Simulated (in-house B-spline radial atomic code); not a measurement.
A calculation on the fermium ion Fm⁺ (an excited or competing configuration): its settings, and results tabulated from the run. All numbers are computed (Dirac-Hartree-Fock, average of the jj configuration; Fermi nucleus of rms radius 5.88517 fm) with an all-electron radial atomic-structure program (B-spline basis), not measured.

In the input, a minus or plus after the letter marks the j = l - 1/2 or j = l + 1/2 subshell.

Command:
```bash
python run_scf.py task.json out
```
Settings (nuclear radius in fm, mass in u):
```
Z                100
configuration    1s2 2s2 2p6 3s2 3p6 3d10 4s2 4p6 4d10 4f14 5s2 5p6 5d10 5f-4 5f+8 6s2 6p-1 6p+4 7s1 11d-1
hamiltonian      dirac
method           hf
spin_polarised   False
nucleus          fermi
rms_radius       5.88517
atomic_mass      257.09511
speed_of_light   137.035999084
```

Output (hartree, bohr):
```
 radial grid: 92 intervals, B-splines of order 8, outer radius 173.4 bohr

 iter        energy (Eh)    residual
    1      -34858.520846    2.43e+00
    2      -34861.386662    2.00e-01
    3      -34861.638765    7.02e-02
    4      -34861.656664    2.87e-02
    5      -34861.658852    6.35e-03
    6      -34861.659099    1.01e-03
    7      -34861.659106    1.49e-04
    8      -34861.659107    5.00e-05
    9      -34861.659107    8.86e-06
   10      -34861.659107    9.65e-07

 total energy                    -34861.65911
 kinetic                           44830.3142
 electron-nucleus                 -91940.6994
 electron-electron                 12248.7262

 first-order corrections (not in the total)
   Gaunt                            57.2029
   retardation                      -5.9634
   frequency dependence             -1.5076
   self-energy                      49.2226
   Uehling                         -14.0832
   Wichmann-Kroll                    0.8179
   recoil                            0.0403

 orbital      occ     eigenvalue          <r>       <r^2>       <1/r>     <1/r^2>       r_max    small
 1s1/2      2.000     -5257.0501    0.0120051 0.000205094     143.398     60408.5    0.006923  1.55e-01
 2s1/2      2.000     -1022.5107    0.0494626  0.00297523     37.0067     10411.1     0.04252  3.72e-02
 2p1/2      2.000      -988.1576    0.0395655  0.00201038     37.0021     3439.58     0.02957  3.74e-02
 2p3/2      4.000      -773.1029    0.0509116  0.00316331     25.1069     868.898     0.03957  3.05e-02
 3s1/2      2.000      -268.7171     0.129296   0.0193114     13.3217        2499      0.1206  1.29e-02
 3p1/2      2.000      -252.9732      0.12091   0.0172076     13.2318     864.238      0.1111  1.29e-02
 3p3/2      4.000      -201.9120     0.141126   0.0232014     10.0835     222.551      0.1306  1.09e-02
 3d3/2      4.000      -177.6155     0.121259   0.0172683     9.96623      125.74     0.09991  1.07e-02
 3d5/2      6.000      -167.8870     0.127084   0.0188402     9.38949     108.527       0.105  1.02e-02
 4s1/2      2.000       -73.9551      0.27902   0.0880311     5.70083     697.727      0.2675  4.82e-03
 4p1/2      2.000       -66.6121     0.276169   0.0869543     5.59158     239.892      0.2629  4.73e-03
 4p3/2      4.000       -52.5996     0.313608    0.111783     4.54487     63.7275      0.2992  3.99e-03
 4d3/2      4.000       -41.0641      0.30754    0.108951     4.36463     34.8294      0.2861  3.76e-03
 4d5/2      6.000       -38.5676     0.318476    0.116611     4.16174     30.1629      0.2963  3.58e-03
 4f5/2      6.000       -23.3566      0.30173    0.105714     3.91033     18.4154      0.2479  3.21e-03
 4f7/2      8.000       -22.6954      0.30664    0.108996     3.83746     17.6516      0.2521  3.14e-03
 5s1/2      2.000       -18.1336     0.571686    0.365356     2.55375     186.429      0.5462  1.62e-03
 5p1/2      2.000       -15.0014     0.589938    0.390939     2.44004     61.5478      0.5577  1.52e-03
 5p3/2      4.000       -11.4606      0.66777    0.500559     2.05037     16.5864       0.629  1.25e-03
 5d3/2      4.000        -6.7694     0.730545    0.606197      1.8324     8.14629      0.6659  1.04e-03
 5d5/2      6.000        -6.3314     0.760793    0.657756     1.74485     6.97341      0.6902  9.63e-04
 5f5/2      4.000        -1.1848      1.04757     1.32495     1.26235     2.74888       0.814  5.41e-04
 5f7/2      8.000        -1.1450      1.08033     1.41174     1.22191     2.55334      0.8323  5.09e-04
 6s1/2      2.000        -3.2755      1.26475     1.79087     1.06578      37.912       1.152  3.96e-04
 6p1/2      1.000        -2.3116      1.38842     2.16884    0.961372     11.1948       1.242  3.30e-04
 6p3/2      4.000        -1.6759      1.64294     3.03967    0.784848     2.72474       1.447  2.31e-04
 7s1/2      1.000        -0.6955      3.25145     11.7552     0.38487     4.69877       2.921  5.71e-05
 11d3/2     1.000        -0.0350      41.4647     1924.64   0.0348839  0.00868294       46.67  1.73e-06
```

Run time, properties included: 6.6 s on 1 thread of Intel(R) Xeon(R) Platinum 8488C, with other jobs on the host.

For the Dirac Hamiltonian the kinetic term is c α·p + (β - 1)c².
